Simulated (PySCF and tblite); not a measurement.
The numbers below are computed, except where a source is named.
System: [Pd(C3H6)Cl3]- (charge -1), with the starting minimum (Å):

```
 1 Pd   -1.373   -0.281   -0.444
 2 C     0.643   -0.210   -1.167
 3 C     0.677   -0.415    0.193
 4 C     0.965    0.669    1.195
 5 H     0.845    0.777   -1.575
 6 H     0.768   -1.052   -1.845
 7 H     0.814   -1.432    0.566
 8 H     0.263    0.604    2.033
 9 H     1.975    0.546    1.594
10 H     0.872    1.653    0.737
11 Cl   -1.450    2.019   -0.590
12 Cl   -3.598   -0.287   -0.297
13 Cl   -1.407   -2.589   -0.417
```

Motion: rotation of the η² ligand (C2, C3) about its axis to Pd1. GFN2-xTB gives an electronic barrier of 9.4 kcal/mol.

Atoms heavier than Kr carry effective core potentials. The ion is treated without a counter-ion. Spin–orbit effects of heavy atoms on shieldings are missing.

What does B3LYP/pcSseg-1 (def2-TZVP on Pd) + D3(BJ) give on GFN2-xTB geometries?

A barrier of 14.3 kcal/mol, 4.9 above the tight-binding barrier (from unrounded values) and, with GFN2-xTB thermal terms, ΔG‡(298 K) = 14.6 kcal/mol and k = 247 s⁻¹ (2 equivalent paths).

Programs: tblite and PySCF.

Timing: the calculation behind this (13 atoms in its input) took 86 s of wall time on one thread of Arm Neoverse V1, with a peak memory of 1 GiB. The host was shared, so the time is rough.
